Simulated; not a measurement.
One elementary step

Start structure (C2H7BClN, singlet), relaxed at PBE0-D4/def2-TZVP:

| atom | x (Å) | y (Å) | z (Å) |
| --- | --- | --- | --- |
| B1 | -1.1973 | 0.1247 | -0.9697 |
| H2 | -2.3139 | -0.0446 | -0.5892 |
| N3 | -0.1319 | 0.0105 | -0.0921 |
| C4 | -0.3454 | -0.3151 | 1.3007 |
| C5 | 1.2603 | 0.1914 | -0.4318 |
| H6 | 1.3629 | 0.4348 | -1.4869 |
| Cl7 | -0.9635 | 0.5229 | -2.6802 |
| H8 | 0.0404 | 0.4800 | 1.9485 |
| H9 | -1.4093 | -0.4397 | 1.4955 |
| H10 | 0.1722 | -1.2438 | 1.5657 |
| H11 | 1.8276 | -0.7222 | -0.2228 |
| H12 | 1.6977 | 1.0012 | 0.1622 |

The step: C₂H₇BClN ([CH3][N]([CH3])[BH][Cl]) → C₂H₅BClN ([CH3][N]1[CH2][B]1[Cl]) + H₂; bonds formed: B1–C5, H2–H6; bonds broken: B1–H2, C5–H6. Basis: def2-TZVPP and def2-QZVPP; cores frozen in the correlated methods. Extrapolation: Hartree–Fock as exp(−7.88 √X), correlation as X^−2.97. Energies below are by CCSD(T) at an estimated basis limit (MP2 extrapolated from triple and quadruple zeta, plus CCSD(T) − MP2 in triple zeta).

Problem. What are the electronic barrier and the energy of the step, from the start structure to the end structure? (To be estimated.)

Solution. Computed: Barrier 325.0 kJ/mol; step energy 240.0 kJ/mol (uphill); reverse barrier, their difference, 85.0 kJ/mol. Barrier and step energy count from the start structure, the reverse barrier from the end structure.

The saddle point: One imaginary mode of 350i cm⁻¹.
```tsv
pair	start (Å)	saddle (Å)	end (Å)
B1–C5	2.52	1.60	1.55
H2–H6	3.82	0.92	0.75
B1–H2	1.19	1.32	3.09
C5–H6	1.09	1.96	3.78
```

Zero-point energy (harmonic, PBE0-D4): ZPE is 257.1 kJ/mol at the start and 241.7 kJ/mol at the saddle, so the barrier goes from 325.0 to 309.6 kJ/mol.

First-order rate constant out of the start structure at 698 K by transition-state theory, with harmonic vibrational free energies alone and no tunnelling: ΔA‡ = 315.5 kJ/mol, so k = (kB T/h) exp(−ΔA‡/kB T) ≈ 10^-10 s⁻¹ (an order of magnitude at best: rotation, the number of equivalent paths and anharmonicity are left out).

No T1 diagnostic of these runs exceeds 0.012.

Labels in which every atom is bracketed show which atoms are joined, not bond orders.

For scale, one of the runs: CCSD(T)/def2-TZVPP, 264 basis functions, launched by `dft run in.yaml --threads 8 --pin off --events-out ev --progress --plain --max-ram 19148MiB`. Hardware: 8 CPU threads of an Intel Xeon Platinum 8488C, shared host. Wall time 54 s; peak host memory 6.6 GiB.
